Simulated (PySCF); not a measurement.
CH2N, charge -1, singlet, geometry from GFN2-xTB (a state made from the parent by changing its charge).

PySCF was given this input:
```python
from pyscf import gto, scf, dft, solvent

mol = gto.M(
    atom='''
C    -0.45489364    0.08726094    0.01112779
N     0.72552550   -0.13917548   -0.01774810
H    -1.35210360   -0.70472398    0.06816677
H    -0.99721310    1.15538666   -0.01069682
''',
    basis='def2-svp',
    charge=-1,
    verbose=3,
)

mf = dft.RKS(mol)
mf.xc = 'm062x'
mf = mf.PCM()
mf.with_solvent.method = 'IEF-PCM'
mf.with_solvent.eps = 4.7113
mf.kernel()
```

Task: What is the computed nuclear repulsion energy (M062X/def2-SVP, IEF-PCM(chloroform) run with PySCF)?

Result: 27.5032 Eh

Task: Predict the total energy from M062X/def2-SVP, IEF-PCM(chloroform).

Result: -93.9424 Eh

Task: Give the Mulliken (on the basis functions themselves) charges in atom order at the level M062X/def2-SVP, IEF-PCM(chloroform).

Result: C1 -0.14, N2 -0.54, H3 -0.16, H4 -0.16

Task: Estimate the HOMO-LUMO gap that M062X/def2-SVP, IEF-PCM(chloroform) returns for this input.

Result: 8.18 eV

Task: Give the HOMO energy at the level M062X/def2-SVP, IEF-PCM(chloroform).

Result: -3.48 eV
